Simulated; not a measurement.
`N[SiH2]C[SiH2]Cl` + `O=CO` → `N[SiH2]OC=O` + `C[SiH2]Cl`  (ligand exchange at the Si–C bond)

Calculated with an electronic-structure code (gas phase, PBE0-D4/def2-TZVP geometries, no zero-point term in ΔE). CCSD(T)/CBS adds triple-zeta CCSD(T) − MP2 to the extrapolated MP2 energy (def2 sets, frozen cores). This one scheme is used for every species. DFT in def2-TZVPP. B3LYP here is the variant with VWN-RPA as its local correlation; programs differ in this. One conformer a species, not always the lowest.

```
             level  ΔE (kJ/mol)  difference from CCSD(T)/CBS
            PBE-D4        -81.7                         12.4
         r2SCAN-D4        -93.0                          1.1
           PBE0-D4        -84.7                          9.4
          B3LYP-D4        -95.0                         -0.9
           ωB97X-V        -93.9                          0.2
           ωB97M-V        -93.1                          1.0
            B2PLYP       -100.3                         -6.2
               PBE        -85.8                          8.3
            r2SCAN        -94.3                         -0.2
              PBE0        -88.5                          5.6
             B3LYP       -101.5                         -7.4
     HF/def2-TZVPP       -112.9                        -18.8
    MP2/def2-TZVPP        -94.2                         -0.1
SCS-MP2/def2-TZVPP        -98.2                         -4.1
   CCSD/def2-TZVPP        -96.4                         -2.3
CCSD(T)/def2-TZVPP        -94.1                          0.0
     HF/def2-QZVPP       -114.3                        -20.2
    MP2/def2-QZVPP        -94.6                         -0.5
SCS-MP2/def2-QZVPP        -98.6                         -4.5
      HF/CBS(def2)       -114.5                        -20.4
     MP2/CBS(def2)        -94.2                         -0.1
    CCSD/CBS(def2)        -96.4                         -2.3
       CCSD(T)/CBS        -94.1                            0
```

Largest T1 diagnostic among the species: 0.016.

The D4 term adds +6.5 kJ/mol with B3LYP and +3.8 kJ/mol with PBE0; it sums over pairs of atoms, weighted by their polarisabilities, and B3LYP, whose exchange is more repulsive, gets the larger term. In def2-TZVPP, CCSD(T) changes the Hartree–Fock value by +18.8 kJ/mol (the triples alone add +2.3 kJ/mol) and MP2 changes it by +18.7 kJ/mol.

CCSD(T)/CBS has its own doubt, a few kJ/mol and more with outer-core shells, so smaller differences from it don't rank the levels.

Wall times of runs on species here (5 to 13 atoms): PBE-D4/def2-TZVPP single point (4 runs), 1.1 to 3.9 s each on 2 to 4 threads; B3LYP-D4/def2-TZVPP single point (4 runs), 2 to 9 s each on 2 to 4 threads; wB97X-V/def2-TZVPP single point (4 runs), 3.1 to 13 s each on 2 to 4 threads; PBE0-D4/def2-TZVP relaxation (4 runs), 11 to 46 s each on 2 to 4 threads; CCSD(T)/def2-TZVPP single point (4 runs), 11 s to 5.6 min each on 2 to 4 threads; CCSD(T)/def2-QZVPP single point, 8 min on 2 threads. They ran on various AMD EPYC, Arm Neoverse and Intel Xeon processors (where recorded). Some hosts were shared with other jobs. The program was a development build.
